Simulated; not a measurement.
Relaxations of different proposals for one formula. Si(Me)(OEt)2H. Multiplicity 1 throughout.

Start A:

```xyz
22

Si     0.1151    -1.2697     0.5148
C     -0.5899    -2.5890    -0.6441
O     -0.9608    -0.1696     1.0514
C     -1.8339     0.6706     0.3418
C     -2.5698     1.5768     1.3186
O      1.3077    -0.6400    -0.3961
C      2.1669     0.4244    -0.0844
C      2.7690     0.9866    -1.3644
H      0.5494    -1.7349     1.8255
H     -1.0514    -2.1509    -1.5257
H     -1.3468    -3.1715    -0.1302
H      0.1800    -3.2726    -0.9838
H     -1.2668     1.2729    -0.3800
H     -2.5525     0.0599    -0.2185
H     -3.1334     0.9743     2.0254
H     -3.2519     2.2297     0.7803
H     -1.8579     2.1823     1.8729
H      1.6185     1.2050     0.4556
H      2.9610     0.0536     0.5753
H      1.9879     1.3994    -1.9982
H      3.4861     1.7691    -1.1259
H      3.2735     0.1938    -1.9103
```
Charge 0, spin multiplicity 1.

Level of theory: PBE/def2-SVP, restricted.

```
                                                      start  first stationary point                                                                                       final structure  point group  ΔE (kcal/mol)
-  --------------------------------------------------------  ----------------------  ----------------------------------------------------------------------------------------------------  -----------  -------------
A                   reference geometry (rough xTB geometry)       very flat minimum                                                                               same bonds, tetrahedral           C1            0.0
B  ligands placed rigidly round Si1: trigonal monopyramidal       very flat minimum                                                                               same bonds, tetrahedral           C1            0.0
C                             square planar, trans C/O, H/O       very flat minimum                                                                               same bonds, tetrahedral           C1            0.0
D              square pyramidal with the centre at the apex                 minimum  same bonds, tetrahedral; against B: another conformation, C–O–Si–C torsions 130/179° against 54/172°           C1            0.9
E                     trigonal monopyramidal, H at the apex       very flat minimum                                                                               same bonds, tetrahedral           C1            0.0
```

ΔE is the electronic energy of the final structure above the lowest one found. Bonds are judged by distance (1.2 times the sum of covalent radii, 1.32 for bridging hydrogen, 1.5 where pieces are held stiffly; atoms across a flat four-ring of two O, N, S or halogen bridges, and doubly bridged s-block atoms, are not joined). A few starts can't show that the lowest structure is among them.
